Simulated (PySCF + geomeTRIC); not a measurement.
The multiplicity is imposed and other spin states were not computed.

Species: [Zn(NH3)6]2+ (charge 2, multiplicity 1).

Problem. Give a relaxed geometry from TPSS-D3(BJ)/def2-SVP run with PySCF + geomeTRIC.

Solution. the end point of this relaxation.
Cartesian coordinates (Å) in one orientation:
```xyz
25

Zn     0.000     0.003    -0.006
N      1.089    -1.204    -1.544
H      1.819    -1.812    -1.145
H      1.586    -0.653    -2.260
H      0.496    -1.847    -2.089
N     -1.947    -0.457    -1.011
H     -1.904    -0.392    -2.039
H     -2.724     0.168    -0.753
H     -2.315    -1.403    -0.834
N      1.990     0.506     0.891
H      2.709     0.741     0.190
H      2.422    -0.245     1.449
H      1.982     1.318     1.527
N     -1.009     1.149     1.631
H     -0.643     0.928     2.569
H     -2.024     0.988     1.714
H     -0.921     2.173     1.560
N      0.102     1.860    -1.252
H      0.280     1.699    -2.254
H      0.832     2.531    -0.971
H     -0.768     2.413    -1.239
N     -0.224    -1.836     1.253
H     -0.111    -2.723     0.742
H     -1.150    -1.918     1.699
H      0.438    -1.912     2.039
```
